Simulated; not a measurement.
A nudged elastic band was laid between two geometries of CH₃FSSn (7 atoms, charge 0, multiplicity 1).

Method: RKS PBE/def2-SVP.

```yaml
movable_images: 7
climbing_image: yes
spring: 5.0 eV/Å²
optimiser: quadratic models (default)
start_path: through a guess of the saddle point
force_threshold: 0.03 eV/Å
iteration_limit: 43
end_points: relaxed
```

First end point:

```xyz
7
Properties=species:S:1:pos:R:3
C -0.822 -0.057 0.399
S -0.213 -1.294 -0.815
Sn 2.033 -0.428 -1.378
F 1.920 1.162 -0.171
H -0.057 0.727 0.567
H -1.751 0.398 0.004
H -1.049 -0.577 1.349
```

Last end point:

```xyz
7
Properties=species:S:1:pos:R:3
C -1.093 -0.090 0.517
S 0.099 -0.845 -0.664
Sn 1.944 0.787 -0.449
F 3.169 -0.093 -1.734
H -0.708 0.840 0.987
H -2.030 0.152 -0.021
H -1.319 -0.819 1.319
```

Q: What changes between the two ends?

A: No bond is made or broken. The dihedral C1–S2–Sn3–F4 goes from 0 to 180°.

Q: Give the energies along the band, and the barrier.

A: It converged. The highest image is number 3 of 0 to 8, 11.8 kcal/mol above the first end and 8.3 kcal/mol above the last; the last end lies 3.5 kcal/mol above the first. A vibrational analysis at the climbing image gives one clearly imaginary mode, 94i cm⁻¹: a first-order saddle point.

```csv
image,path coordinate (Å),energy (kcal/mol),dihedral C1–S2–Sn3–F4 (°)
0,0.00,0.0,0
1,0.99,1.2,3
2,1.99,4.9,31
3,2.98,11.8,86
4,3.80,9.0,124
5,4.62,4.6,158
6,5.43,4.1,-180
7,6.25,4.0,-178
8,7.07,3.5,180
```

Q: What is the geometry of the highest image?

A: 
```xyz
7
Properties=species:S:1:pos:R:3:forces:R:3
C -0.835 -0.124 0.546 0.01 -0.02 0.00
S 0.311 -1.458 -0.028 0.00 0.01 0.00
Sn 1.221 0.058 -1.795 0.00 0.00 0.00
F 2.642 1.004 -0.776 0.00 0.00 0.00
H -0.438 0.366 1.456 0.00 0.00 0.00
H -1.023 0.670 -0.217 0.00 0.01 0.00
H -1.817 -0.583 0.770 0.00 0.00 0.00
```

Q: What are the harmonic wavenumbers there?

A: 94i, 74, 122, 149, 321, 570, 676, 903, 924, 1287, 1382, 1406, 2908, 3034, 3091 cm⁻¹.

The run took 6.4 min on 1 thread of Intel(R) Xeon(R) Platinum 8259CL CPU @ 2.50GHz (Skylake/Cascade Lake) (shared host), peak memory 0.15 GiB.
